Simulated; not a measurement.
Program: an electronic-structure code.

The input (input.yaml):

```yaml
crystal:
  periodic: [false, false, false]
  atoms:
    - { symbol: Ti, position_ang: [-0.094942, -0.198667, 0.167655] }
    - { symbol: Cl, position_ang: [-0.473117, -0.092264, 2.364949] }
    - { symbol: Cl, position_ang: [1.979243, 0.208028, -0.543196] }
    - { symbol: Cl, position_ang: [-1.207951, 1.494148, -0.594234] }
    - { symbol: "N", position_ang: [-1.012531, -1.488499, -0.744595] }
    - { symbol: H, position_ang: [-1.798133, -1.33028, -1.386708] }
    - { symbol: H, position_ang: [-0.75217, -2.476197, -0.628628] }
    - { symbol: O, position_ang: [0.945473, -2.048908, 0.862376] }
    - { symbol: H, position_ang: [0.831619, -1.87862, 1.829437] }
    - { symbol: H, position_ang: [1.860712, -1.758038, 0.631244] }
basis:
  gaussian: { orbitals: def2-SVP }
hamiltonian:
  xc: lda
neb:
  order_check: false
  images: 7
  f_tol: 0.05
  max_iterations: 8
  final_atoms:
    - { symbol: H, position_ang: [0.10775031, -1.92297293, 1.81805196] }
    - { symbol: H, position_ang: [1.53389949, -0.27761628, 1.91501306] }
    - { symbol: O, position_ang: [0.86906014, -0.6175383, 1.28423555] }
    - { symbol: H, position_ang: [-1.4390734, -1.57406903, -1.6235792] }
    - { symbol: H, position_ang: [-1.03692219, -2.15224229, -0.03926248] }
    - { symbol: "N", position_ang: [-0.86740049, -1.43098523, -0.78091903] }
    - { symbol: Cl, position_ang: [-0.57165616, 1.80727803, -0.44534367] }
    - { symbol: Cl, position_ang: [1.99711709, -0.22021695, -1.79326256] }
    - { symbol: Cl, position_ang: [-0.66568772, -3.02018797, 1.99696108] }
    - { symbol: Ti, position_ang: [0.35111593, -0.16074604, -0.37359472] }
  initial_path: idpp
```

Run as:

```bash
$ dft run input.yaml --threads 4 --pin off --max-ram 5120MiB --backend cpu --events-out ev --progress --plain --runs-dir out
```

**Question.** What does the program answer?

**Answer.** The program refused the input.

```
Error: 10 input errors — fix all and re-run
  1. invalid value for `neb.final_atoms`: atom 0 is H but atom 0 of crystal.atoms is Ti — the final endpoint must list the same atoms in the same order
  2. invalid value for `neb.final_atoms`: atom 1 is H but atom 1 of crystal.atoms is Cl — the final endpoint must list the same atoms in the same order
  3. invalid value for `neb.final_atoms`: atom 2 is O but atom 2 of crystal.atoms is Cl — the final endpoint must list the same atoms in the same order
  4. invalid value for `neb.final_atoms`: atom 3 is H but atom 3 of crystal.atoms is Cl — the final endpoint must list the same atoms in the same order
  5. invalid value for `neb.final_atoms`: atom 4 is H but atom 4 of crystal.atoms is N — the final endpoint must list the same atoms in the same order
  6. invalid value for `neb.final_atoms`: atom 5 is N but atom 5 of crystal.atoms is H — the final endpoint must list the same atoms in the same order
  7. invalid value for `neb.final_atoms`: atom 6 is Cl but atom 6 of crystal.atoms is H — the final endpoint must list the same atoms in the same order
  8. invalid value for `neb.final_atoms`: atom 7 is Cl but atom 7 of crystal.atoms is O — the final endpoint must list the same atoms in the same order
  9. invalid value for `neb.final_atoms`: atom 8 is Cl but atom 8 of crystal.atoms is H — the final endpoint must list the same atoms in the same order
 10. invalid value for `neb.final_atoms`: atom 9 is Ti but atom 9 of crystal.atoms is H — the final endpoint must list the same atoms in the same order
```

Cost: the LDA/def2-SVP path search behind this (10 atoms in its input) lasted 0.02 s of wall time on 4 threads of Arm Neoverse V2. The host was shared, and the program was a development build.
